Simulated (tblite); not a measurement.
Compound: C₅H₁₁O₂Si (charge -1).
SMILES with atom numbers: `[CH2:1]=[C:2]([CH3:3])[O:4][SiH-:5][CH2:6][O:7][CH3:8]` (hydrogens: H9, H10 on C1; H11, H12, H13 on C3; H14 on Si5; H15, H16 on C6; H17, H18, H19 on C8)
Bond orders are those of one Lewis drawing.

Computed with GFN2-xTB (tblite), gas phase: L-BFGS steps from a force-field or distance-geometry start until the largest atomic force falls under 0.01 eV/Å.

Step 26: E = -716.0793 eV
```
atom  x, y, z in Å  |  force x, y, z in eV/Å
C1     -2.2658    1.0625    0.4336    0.047  -0.031  -0.026
C2     -2.0360   -0.2477    0.3136   -0.018  -0.032  -0.002
C3     -3.1199   -1.1824   -0.2173    0.061   0.064   0.013
O4     -0.9347   -0.8586    0.6967    0.033  -0.031   0.024
Si5     0.7154   -0.9254    0.1738   -0.065  -0.091  -0.017
C6      1.4552    0.8590    0.2681    0.052  -0.051   0.087
O7      2.6955    0.9163    1.0103   -0.033  -0.014   0.026
C8      3.6542    0.0437    0.5115   -0.032   0.039  -0.038
H9     -1.5029    1.7259    0.8031   -0.039   0.005   0.009
H10    -3.2094    1.5068    0.1581    0.011  -0.036  -0.047
H11    -2.6754   -2.1529   -0.4315    0.018   0.043  -0.009
H12    -3.9150   -1.3207    0.5177    0.055   0.029   0.034
H13    -3.5668   -0.7791   -1.1250    0.014   0.008  -0.018
H14     0.4946   -0.9455   -1.3332   -0.038   0.026   0.052
H15     0.8183    1.5524    0.8216   -0.095   0.064  -0.017
H16     1.6550    1.3030   -0.7261    0.015   0.058  -0.026
H17     3.2283   -0.9667    0.4225    0.005  -0.019   0.003
H18     4.4944    0.0543    1.2103   -0.001  -0.013  -0.039
H19     4.0050    0.3644   -0.4850    0.011  -0.016  -0.008
```

Step 27: E = -716.0815 eV
```
atom  x, y, z in Å  |  force x, y, z in eV/Å
C1     -2.2620    1.0636    0.4307    0.044  -0.028  -0.030
C2     -2.0353   -0.2473    0.3156   -0.001  -0.045   0.037
C3     -3.1177   -1.1810   -0.2166    0.058   0.051  -0.002
O4     -0.9382   -0.8599    0.7077    0.076  -0.028   0.021
Si5     0.7118   -0.9296    0.1724   -0.084  -0.079   0.014
C6      1.4520    0.8551    0.2683    0.060  -0.056   0.098
O7      2.6937    0.9160    1.0075   -0.027  -0.052   0.051
C8      3.6543    0.0451    0.5106   -0.003   0.034  -0.047
H9     -1.5009    1.7267    0.8029   -0.023   0.011   0.013
H10    -3.2015    1.5092    0.1459   -0.014  -0.025  -0.053
H11    -2.6726   -2.1495   -0.4343    0.041   0.011  -0.011
H12    -3.9133   -1.3256    0.5160    0.045   0.044   0.047
H13    -3.5618   -0.7763   -1.1236   -0.019   0.026  -0.047
H14     0.4761   -0.9413   -1.3287   -0.034   0.021   0.014
H15     0.8136    1.5422    0.8272   -0.100   0.078  -0.018
H16     1.6503    1.3058   -0.7226   -0.006   0.052  -0.050
H17     3.2397   -0.9699    0.4221   -0.029   0.000   0.012
H18     4.4957    0.0611    1.2068    0.012  -0.010  -0.007
H19     4.0062    0.3649   -0.4850    0.005  -0.006  -0.042
```

Problem. Estimate the geometry and energy of step 28. (The exact step hangs on the optimiser's Hessian estimate; all steps are aligned on step 27, rigid shifts and turns removed.)

Solution. E = -716.0840 eV, largest force 0.109 eV/Å
```
atom  x, y, z in Å  |  force x, y, z in eV/Å
C1     -2.2569    1.0644    0.4265    0.028  -0.016  -0.032
C2     -2.0342   -0.2475    0.3192    0.034  -0.040   0.068
C3     -3.1142   -1.1788   -0.2158    0.036   0.018  -0.024
O4     -0.9412   -0.8619    0.7215    0.089  -0.021   0.025
Si5     0.7059   -0.9359    0.1708   -0.072  -0.043   0.045
C6      1.4489    0.8503    0.2697    0.027  -0.036   0.073
O7      2.6913    0.9144    1.0055   -0.013  -0.083   0.070
C8      3.6545    0.0469    0.5087    0.030   0.011  -0.040
H9     -1.4990    1.7278    0.8029   -0.005   0.017   0.016
H10    -3.1920    1.5113    0.1301   -0.024  -0.022  -0.054
H11    -2.6688   -2.1452   -0.4379    0.061  -0.018  -0.014
H12    -3.9103   -1.3305    0.5147    0.040   0.061   0.050
H13    -3.5558   -0.7721   -1.1224   -0.045   0.040  -0.058
H14     0.4536   -0.9365   -1.3234   -0.032   0.017  -0.030
H15     0.8064    1.5313    0.8335   -0.072   0.066  -0.030
H16     1.6448    1.3103   -0.7190   -0.031   0.019  -0.030
H17     3.2526   -0.9736    0.4218   -0.062   0.029   0.017
H18     4.4973    0.0690    1.2025    0.022  -0.006   0.020
H19     4.0073    0.3655   -0.4860   -0.011   0.009  -0.073
```

The energy changes by -0.0025 eV. The first-order estimate −F·Δx gives -0.0034 eV and the mean of the old and new forces, exact on a quadratic surface, -0.0025 eV. The step makes an angle of 76° with the force vector and moves no atom by more than 0.024 Å.

The cost below is that of the whole relaxation. On AMD EPYC 7R43, one thread, no GPU, on a shared host, this took 1.4 s.
